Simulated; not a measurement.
All-electron atom: Es7+ in [Rn] 5f6.

All-electron calculation, scalar-relativistic Kohn-Sham, LB94 model potential, spin-polarised, spherical densities, finite nucleus; open shells are filled with parallel spins first (spin-orbit coupling, left out, can overturn this in heavy ions); Fermi nuclear charge, rms radius 5.85 fm (estimated from 0.836 A^(1/3) + 0.57 fm). Program: a radial shooting solver on a logarithmic mesh with Libxc functionals.

Energy parts (hartree):
part                   energy
kinetic            41158.6109
electron-nucleus  -86494.2445
Hartree            12087.4879
(The LB94 potential has no energy functional, so no total or exchange-correlation energy is given.)

Orbitals (lengths in bohr, moments of r in powers of bohr; <r^-3> diverges for s and p1/2; r(max) is where P^2 peaks):
| orbital | occ. | eigenvalue (hartree) | <1/r> | r(max) | <r^-3> |
|---|---|---|---|---|---|
| 1s up | 1 | -5127.346 | 141.0 | 0.007057 | - |
| 1s down | 1 | -5127.346 | 141.0 | 0.007057 | - |
| 2s up | 1 | -991.1673 | 33.30 | 0.04292 | - |
| 2s down | 1 | -991.1689 | 33.30 | 0.04292 | - |
| 2p up | 3 | -801.4511 | 26.60 | 0.03753 | 65710 |
| 2p down | 3 | -801.4525 | 26.60 | 0.03753 | 65710 |
| 3s up | 1 | -259.6194 | 12.17 | 0.1222 | - |
| 3s down | 1 | -259.6090 | 12.17 | 0.1222 | - |
| 3p up | 3 | -207.8601 | 10.32 | 0.1268 | 16400 |
| 3p down | 3 | -207.8461 | 10.32 | 0.1268 | 16400 |
| 3d up | 5 | -167.8359 | 9.490 | 0.1041 | 1694 |
| 3d down | 5 | -167.8269 | 9.491 | 0.1041 | 1695 |
| 4s up | 1 | -72.20731 | 5.326 | 0.2713 | - |
| 4s down | 1 | -72.17727 | 5.324 | 0.2713 | - |
| 4p up | 3 | -55.39913 | 4.589 | 0.2937 | 4459 |
| 4p down | 3 | -55.37963 | 4.587 | 0.2937 | 4453 |
| 4d up | 5 | -40.17695 | 4.147 | 0.2962 | 427.2 |
| 4d down | 5 | -40.16022 | 4.144 | 0.2963 | 426.5 |
| 4f up | 7 | -24.68833 | 3.817 | 0.2533 | 98.83 |
| 4f down | 7 | -24.66487 | 3.814 | 0.2534 | 98.71 |
| 5s up | 1 | -19.89745 | 2.484 | 0.5508 | - |
| 5s down | 1 | -19.88927 | 2.490 | 0.5504 | - |
| 5p up | 3 | -14.45295 | 2.112 | 0.6167 | 1166 |
| 5p down | 3 | -14.41886 | 2.120 | 0.6158 | 1177 |
| 5d up | 5 | -9.21929 | 1.787 | 0.6869 | 94.89 |
| 5d down | 5 | -9.15549 | 1.798 | 0.6849 | 96.35 |
| 5f up | 6 | -4.32295 | 1.348 | 0.8114 | 13.91 |
| 5f down | 0 | -4.22418 | 1.359 | 0.8048 | 14.26 |
| 6s up | 1 | -6.10910 | 1.131 | 1.119 | - |
| 6s down | 1 | -5.98263 | 1.128 | 1.118 | - |
| 6p up | 3 | -4.59500 | 0.9302 | 1.315 | 249.4 |
| 6p down | 3 | -4.48626 | 0.9201 | 1.320 | 242.4 |

The highest occupied level is 5f up at -117.63 eV. Spin moment in Bohr magnetons: 6. The electron density at the nucleus is 1.258e+07 e/bohr^3 (large components only). The spin density at the nucleus is -36.44 e/bohr^3 (1s -0.10, 2s 2.00, 3s -29.45, 4s 49.62, 5s -78.60, 6s 20.09).

Timing: the calculation behind this took 0.41 s of wall time on one thread (processor not recorded).
